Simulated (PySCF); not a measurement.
C2H6BrIn, SMILES C[CH2][InH][Br].

Geometry optimised at PBE0-D3(BJ)/def2-SVP. The structure was generated by enumeration; whether it is a known compound was not checked. The def2 effective core potentials stand for the cores of In; spin–orbit coupling is left out. Other conformers were not sampled.

Two levels are set side by side: TDDFT-PBE/def2-SVPD (PySCF) and TDDFT-CAM-B3LYP/def2-SVPD (PySCF). Vertical, same geometry. The lowest singlet is HOMO→LUMO 100 % with PBE and HOMO→LUMO 96 % with the other functional; states are paired by order. Differences are taken from unrounded values.

```csv
quantity,TDDFT-PBE
lowest singlet excitation (eV),3.91
lowest triplet excitation (TDA) (eV),3.77
first bright state (f over 0.05) (eV),4.98
its oscillator strength,0.06
```

Question: These are the TDDFT-PBE values. What does TDDFT-CAM-B3LYP give? (Estimate from the structure and the level; the computed values follow.)

Answer: 
| quantity | TDDFT-CAM-B3LYP | TDDFT-PBE minus TDDFT-CAM-B3LYP |
|---|---|---|
| lowest singlet excitation (eV) | 4.60 | -0.68 |
| lowest triplet excitation (TDA) (eV) | 4.37 | -0.60 |
| first bright state (f over 0.05) (eV) | 5.83 | -0.85 |
| its oscillator strength | 0.11 | -0.05 |

A lower first singlet is the usual sign of a functional without exact exchange. Differences between two approximate levels are no errors against the true value.

Rough cost on one machine, each run with all the roots and properties that it gave: TDDFT-CAM-B3LYP against TDDFT-PBE about 7 times.
